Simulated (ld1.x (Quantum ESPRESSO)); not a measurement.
Logarithmic derivatives: dysprosium, PAW

```json
{
  "Element": "Dy",
  "Generator": "ld1.x (Quantum ESPRESSO) 7.5",
  "Type": "PAW",
  "Functional": "revPBE",
  "Relativity": "scalar-relativistic",
  "Frozen core": "[Kr] 4d10",
  "Valence charge": "20",
  "Reference configuration": "4f10 5s2 5p6 5d0 6s0 6p0 (charge +2)",
  "Partial waves": "5s (bound): rcut 1.85, rcutus 2.40 bohr; 6s (bound, empty): rcut 1.85, rcutus 2.40 bohr; 5p (bound): rcut 2.75, rcutus 2.95 bohr; 6p (bound, empty): rcut 2.75, rcutus 2.95 bohr; 5d (bound, empty): rcut 3.05, rcutus 3.40 bohr; 5d channel at 2.8 Ry: rcut 3.05, rcutus 3.40 bohr; 4f (bound): rcut 0.85, rcutus 1.10 bohr; 4f channel at 0.7 Ry: rcut 0.85, rcutus 1.10 bohr",
  "Local potential": "all-electron potential smoothed inside 3.05 bohr (lloc = -1)",
  "Core correction": "Bessel-smoothed model core, default radius (core density twice the valence density)",
  "Augmentation charge": "PSQ, inside the norm-conserving radii"
}
```

The phase is arctan(r·u′/u) with u = r·R(r), unwrapped; energies in Ry, scanned from -7 to 5 Ry. A pole is an energy at which the radial function vanishes at the test radius. The pseudo phase is shifted by a multiple of π to meet the all-electron one at the reference energy, and phase errors are pseudo minus all-electron; the curves can meet again beyond the range given. Levels narrower than the energy grid can be missing from the lists of poles.

```tsv
channel	radius (bohr)	reference energy (Ry)	poles, all-electron	poles, pseudo	unbroken range about the reference energy with phases within 0.05 rad	phase error 1 Ry above the reference energy (rad)
s	3.68	-1.07	-4.63, -0.17, 4.40	-4.63, -0.17, 3.92	below 1.4	-0.001
p	3.68	-0.75	-2.87, 0.71	-2.87, 0.65, 4.45	below 1.5	-0.007
d	3.68	-0.99	-0.74, 2.37	-0.74, 2.37	below 0.4	+0.010
f	3.68	-1.25	-1.25, 1.28, 4.87	-1.25, 1.29	below 2.5	+0.001
```

Phases in the f channel:

```
E (Ry)  all-electron  pseudo
 -7.00         1.465   1.465
 -6.48         1.461   1.461
 -5.96         1.456   1.456
 -5.44         1.450   1.450
 -4.92         1.443   1.443
 -4.40         1.435   1.435
 -3.88         1.426   1.426
 -3.36         1.414   1.414
 -2.84         1.398   1.398
 -2.32         1.377   1.377
 -1.80         1.344   1.345
 -1.28         1.178   1.178
 -0.76        -1.930  -1.930
 -0.24        -2.242  -2.240
  0.28        -3.879  -3.878
  0.80        -4.553  -4.553
  1.32        -4.721  -4.720
  1.84        -4.836  -4.832
  2.36        -5.037  -5.011
  2.88        -6.444  -6.017
  3.40        -7.583  -7.504
  3.92        -7.745  -7.710
  4.44        -7.815  -7.788
  4.96        -7.861  -7.833
```

Run time: the calculation behind this took 2.1 s of wall time on one thread (processor not recorded).
